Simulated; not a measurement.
All-electron atom: Ce V in [Xe] (the NIST ground configuration). Calculated with a radial shooting solver on a logarithmic mesh with Libxc functionals: scalar-relativistic Kohn-Sham, SCAN, spin-unpolarised, spherical densities, finite nucleus; meta-GGA in the generalised Kohn-Sham scheme; Fermi nuclear charge, rms radius 4.8771 fm.

Unscreened Slater integrals over Kohn-Sham orbitals (eV).

F0(5p,5p): 14.904
F2(5p,5p): 8.1217
F0(5p,5s): 15.691
G1(5p,5s): 10.662
F0(5p,4d): 18.432
F2(5p,4d): 5.5282
G1(5p,4d): 1.5960
G3(5p,4d): 1.5635
F0(5p,4p): 18.655
F2(5p,4p): 5.0734
G0(5p,4p): 1.0100
G2(5p,4p): 1.3153
F0(5s,5s): 16.670
F0(5s,4d): 20.260
G2(5s,4d): 2.2833
F0(5s,4p): 20.542
G1(5s,4p): 1.5868
F0(4d,4d): 33.222
F2(4d,4d): 16.950
F4(4d,4d): 11.351
F0(4d,4p): 34.679
F2(4d,4p): 17.832
G1(4d,4p): 22.671
G3(4d,4p): 14.191
F0(4p,4p): 36.378
F2(4p,4p): 19.141

Timing: the calculation behind this took 0.17 s of wall time on one thread (processor not recorded).
